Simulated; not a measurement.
The numbers below are computed, except where a source is named.
Correlation energies from several functionals, in hartree. Species: Ba [Xe] 6s2; Te4+ [Kr] 4d10 5s2; As [Ar] 3d10 4s2 4p3; Cs [Xe] 6s1. Code: a radial shooting solver on a logarithmic mesh with Libxc functionals. Model: non-relativistic Kohn-Sham, r2SCAN, spin-polarised, spherical densities, point nucleus; meta-GGA in the generalised Kohn-Sham scheme. Every spin shell is full or empty, so the densities are truly spherical. Functionals are evaluated on that one density, not self-consistently.

| functional | Ba | Te4+ | As | Cs |
|---|---|---|---|---|
| PW92 | -5.3547 | -4.7785 | -2.9280 | -5.2571 |
| PZ | -5.3558 | -4.7777 | -2.9223 | -5.2578 |
| Wigner | -2.9688 | -2.5932 | -1.6711 | -2.9011 |
| Chachiyo | -5.2865 | -4.7188 | -2.8829 | -5.1898 |
| PBE | -3.0097 | -2.6464 | -1.5601 | -2.9568 |
| LYP | -2.8304 | -2.5128 | -1.5569 | -2.7790 |
| P86 | -3.4227 | -3.0016 | -1.7743 | -3.3569 |
| AM05 | -4.9942 | -4.4561 | -2.7032 | -4.9038 |
| OP (B88) | -2.7445 | -2.4457 | -1.4968 | -2.6985 |
| TPSS | -3.0124 | -2.6492 | -1.5628 | -2.9572 |
| revTPSS | -3.0502 | -2.6779 | -1.5879 | -2.9927 |
| SCAN | -3.0121 | -2.6380 | -1.5687 | -2.9491 |
| B95 | -3.6869 | -3.2655 | -1.8599 | -3.6126 |
| Tao-Mo | -2.9106 | -2.5607 | -1.4880 | -2.8579 |

Time and hardware: 4 timed runs behind this took 0.27 to 0.38 s of wall time each, on one thread (processor not recorded).
